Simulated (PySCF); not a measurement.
**SMILES N#Cc1ccc([SiH3])nn1, C5H5N3Si**

Geometry:
| atom | x (Å) | y (Å) | z (Å) |
| --- | --- | --- | --- |
| N1 | -4.298 | 0.931 | -0.631 |
| C2 | -3.179 | 0.704 | -0.537 |
| C3 | -1.801 | 0.411 | -0.364 |
| C4 | -1.317 | 0.011 | 0.891 |
| C5 | 0.032 | -0.255 | 0.972 |
| C6 | 0.808 | -0.110 | -0.184 |
| Si7 | 2.679 | -0.410 | -0.266 |
| N8 | 0.253 | 0.273 | -1.329 |
| N9 | -1.007 | 0.529 | -1.426 |
| H10 | -1.983 | -0.080 | 1.737 |
| H11 | 0.490 | -0.572 | 1.898 |
| H12 | 2.992 | -0.924 | -1.590 |
| H13 | 3.338 | 0.866 | 0.017 |
| H14 | 2.992 | -1.375 | 0.792 |

Level of theory: PySCF 2.14.0, GIAO HF/pcSseg-1 magnetisability, rotational g tensor and spin-rotation constants, non-relativistic, gas phase. Geometry: GFN2-xTB.

Task: Give the nuclear spin-rotation constants along the inertial axes (H = +C I·J) beside the isotropic shieldings.

Result: Rotational constants 5.6260, 0.7178, 0.6413 GHz. A star marks the isotopologue with that one atom substituted, in its own axes.
```
atom  isotope  Caa (kHz)  Cbb (kHz)  Ccc (kHz)  mean (kHz)  σ (ppm)
  N1      14N      0.273      0.164      0.150       0.195    -60.7
  N8      14N      2.556      0.195      0.012       0.921   -239.4
  N9      14N      2.621      0.185      0.013       0.940   -240.2
 H10       1H     -0.280      0.039     -0.069      -0.104     24.0
 H11       1H     -0.357      0.049     -0.069      -0.126     24.1
 H12       1H     -0.437     -0.005     -0.037      -0.160     27.3
 H13       1H     -0.426     -0.073      0.020      -0.160     27.5
 H14       1H     -0.374     -0.007     -0.047      -0.143     27.7
  C2     13C*     -0.161      0.312      0.290       0.147     71.8
  C3     13C*      3.303      0.200      0.075       1.193     45.2
  C4     13C*      2.115      0.348      0.056       0.840     52.0
  C5     13C*      2.005      0.361      0.053       0.806     53.6
  C6     13C*      3.205      0.306      0.066       1.192     21.0
 Si7    29Si*     -2.764     -0.351     -0.341      -1.152    453.2
```
For the geometry as given, no vibrational averaging.

The PySCF run behind this (14 atoms in its input) took 39 s (wall time) on one thread of Arm Neoverse N1, with a peak memory of 0.8 GiB. The host was shared with other jobs, which can slow a run.
